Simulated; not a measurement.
A search over several starts for the lowest SCF solution of Cr(OAc)3 (C₆H₉CrO₆) at the given spin, in a small basis.

```yaml
crystal:
  periodic: [false, false, false]
  atoms:
    - {symbol: Cr, position_ang: [-0.016170, -0.015495, 0.016705]}
    - {symbol: O, position_ang: [0.430483, -0.029790, 1.977387]}
    - {symbol: C, position_ang: [1.675953, -0.037749, 1.664684]}
    - {symbol: C, position_ang: [2.746826, -0.009417, 2.711193]}
    - {symbol: O, position_ang: [1.956741, -0.045345, 0.411806]}
    - {symbol: H, position_ang: [2.412232, -0.553527, 3.613624]}
    - {symbol: H, position_ang: [2.934030, 1.045682, 3.000004]}
    - {symbol: H, position_ang: [3.686219, -0.434284, 2.314041]}
    - {symbol: O, position_ang: [-1.977772, 0.426814, 0.034951]}
    - {symbol: C, position_ang: [-1.667848, 1.673007, 0.040539]}
    - {symbol: C, position_ang: [-2.716896, 2.741382, 0.012009]}
    - {symbol: O, position_ang: [-0.415608, 1.956615, 0.045891]}
    - {symbol: H, position_ang: [-3.615158, 2.408095, 0.563838]}
    - {symbol: H, position_ang: [-3.013061, 2.920866, -1.042390]}
    - {symbol: H, position_ang: [-2.319420, 3.684343, 0.428521]}
    - {symbol: O, position_ang: [-0.032066, -1.977274, -0.424585]}
    - {symbol: C, position_ang: [-0.041745, -1.668006, -1.670939]}
    - {symbol: C, position_ang: [-0.015201, -2.717740, -2.738696]}
    - {symbol: O, position_ang: [-0.049786, -0.415961, -1.955198]}
    - {symbol: H, position_ang: [-0.576138, -3.611352, -2.407900]}
    - {symbol: H, position_ang: [1.037698, -3.023126, -2.911284]}
    - {symbol: H, position_ang: [-0.423311, -2.317747, -3.684201]}
basis:
  gaussian: {orbitals: def2-SVP, initial_orbitals: start.molden}
magnetization: {spin_polarized: true, initial_magnetization: 1}
hamiltonian: {xc: pbe0, dispersion: d4}
output: {orbitals: {seedname: orbitals}}
```

The file start.molden holds the orbitals of an earlier run on this structure, at another level or in another basis.

```sh
$ dft run in.yaml --threads 2 --pin off --events-out ev --progress --plain --max-ram 22528MiB --backend cuda --devices 0, --max-vram 18GiB
```

Output, abridged:

```
Functional definition: PBE0
2476 factors; integrals over basis functions are off by at most 1.2e-3 eV
mean field evaluation 1: about -47032.1859 eV, gradient 8.3e0 eV
mean field evaluation 2: about -47032.6323 eV, gradient 4.7e-1 eV
mean field evaluation 4: about -47033.3102 eV, gradient 1.3e-2 eV
mean field evaluation 8: about -47033.3103 eV, gradient 6.5e-5 eV
mean field evaluation 16: about -47019.4201 eV, gradient 5.0e1 eV
mean field evaluation 32: about -47033.2910 eV, gradient 1.6e-1 eV
mean field evaluation 64: about -47033.3084 eV, gradient 3.5e-2 eV
mean field -47033.31026689 eV, -1728.4422719854 hartree, gradient 4.8e-6 eV, S^2 1.755070; 7 other end points of the search recorded, 0 dependent functions left out
reference -47033.31033818 eV, -1728.4422746055 hartree; 59, 58 occupied and 185, 186 virtual orbitals, 2476 factors
Total energy: -47033.86600703 eV, -1728.4626950589 hartree
```

Hardware: 2 threads of AMD EPYC 7R13 on a shared host and a share (18 GiB) of an NVIDIA H100 80GB HBM3. Wall time 14 s, peak host memory 0.97 GiB.

The charge 0 doublet is spin-contaminated (final ⟨S²⟩ up to 1.76, 0.75 for a pure state). At PBE0-D4/def2-TZVP a quartet of charge 0 lies 1.12 eV below the doublet, each at its own geometry.
